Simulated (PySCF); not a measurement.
C5H7F, SMILES C=C/C(C)=C\F.

The structure is a stationary point at B3LYP-D3(BJ)/def2-SVP. The values are those of a single conformer.

Two levels are set side by side: TDA-PBE/def2-SVPD (PySCF) and TDA-PBE0/def2-SVPD (PySCF). Vertical, same geometry. The lowest singlet is HOMO→LUMO 65 %, HOMO−1→LUMO 17 %, HOMO→LUMO+3 11 % with PBE and HOMO→LUMO 88 % with the other functional; states are paired by order. Differences are taken from unrounded values.

```csv
quantity,TDA-PBE0
lowest singlet excitation (eV),6.04
lowest triplet excitation (TDA) (eV),3.07
first bright state (f over 0.05) (eV),6.04
its oscillator strength,0.76
```

### Question
What does TDA-PBE give, and how far is it from TDA-PBE0? (The exact figures need the calculation; the answer reports its results.)

### Answer

```csv
quantity,TDA-PBE,TDA-PBE minus TDA-PBE0
lowest singlet excitation (eV),5.67,-0.37
lowest triplet excitation (TDA) (eV),3.10,0.04
first bright state (f over 0.05) (eV),5.67,-0.37
its oscillator strength,0.46,-0.29
```

A lower first singlet is the usual sign of a functional without exact exchange. Differences between two approximate levels are no errors against the true value.

Rough cost on one machine, each run with all the roots and properties that it gave: TDA-PBE0 against TDA-PBE about 3 times.
